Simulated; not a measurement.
All-electron atom: Sr2+ in [Kr]. Calculated with a radial shooting solver on a logarithmic mesh with Libxc functionals: Dirac Kohn-Sham, exchange-only LDA, spin-unpolarised, spherical densities, finite nucleus; Fermi nuclear charge, rms radius 4.224 fm.

Unscreened Slater integrals over Kohn-Sham orbitals (eV). Large and small components are both included. Empty in this configuration: 5s1/2.

integral,value
"F0(4p3/2,4p3/2)",15.669
"F2(4p3/2,4p3/2)",8.2026
"F0(4p3/2,4p1/2)",15.834
"G2(4p3/2,4p1/2)",8.2781
"F0(4p3/2,4s1/2)",16.741
"G1(4p3/2,4s1/2)",11.177
"F0(4p3/2,3d5/2)",20.427
"F2(4p3/2,3d5/2)",4.4067
"G1(4p3/2,3d5/2)",1.4338
"G3(4p3/2,3d5/2)",1.3550
"F0(4p3/2,5s1/2)",8.5521
"G1(4p3/2,5s1/2)",0.77109
"F0(4p1/2,4p1/2)",16.006
"F0(4p1/2,4s1/2)",16.950
"G1(4p1/2,4s1/2)",11.427
"F0(4p1/2,3d5/2)",20.824
"G3(4p1/2,3d5/2)",1.4213
"F0(4p1/2,5s1/2)",8.5761
"G1(4p1/2,5s1/2)",0.73766
"F0(4s1/2,4s1/2)",18.100
"F0(4s1/2,3d5/2)",23.116
"G2(4s1/2,3d5/2)",1.9337
"F0(4s1/2,5s1/2)",8.7062
"G0(4s1/2,5s1/2)",0.46394
"F0(3d5/2,3d5/2)",49.714
"F2(3d5/2,3d5/2)",24.116
"F4(3d5/2,3d5/2)",15.238
"F0(3d5/2,5s1/2)",9.3514
"G2(3d5/2,5s1/2)",0.24725
"F0(5s1/2,5s1/2)",6.8900

Run time: the run behind this needed 0.08 s (wall time) on one thread (processor not recorded).
